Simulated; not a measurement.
Values are calculated unless marked as measured or tabulated.
Kinetic energies: the exact non-interacting value of the Kohn-Sham orbitals and orbital-free approximations, as 100 (|E| - |E exact|)/|E exact|, negative where the magnitude is too small. Species: Sr2+ [Kr]; Hs+ [Rn] 5f14 6d5 7s2. Level of theory: non-relativistic Kohn-Sham, PBE, spin-polarised, spherical densities, point nucleus (a radial shooting solver on a logarithmic mesh with Libxc functionals). Every spin shell is full or empty, so the densities are truly spherical. Functionals are evaluated on that one density, not self-consistently.

functional	Sr2+	Hs+
exact (hartree)	3130.71	37552.5
Thomas-Fermi	-5.76	-4.18
TF + vW	+39.78	+27.81
TF + vW/5	+3.35	+2.22
APBEK	+0.13	+0.06
Perdew 92	-0.69	-0.62
Thakkar	-0.48	-0.85
LKT	+21.35	+14.23
PG1	+16.86	+11.06
Ernzerhof	-0.37	-0.44

Of two timed runs behind this, the shorter took 0.15 s of wall time and the longer 0.31 s, on one thread (processor not recorded).
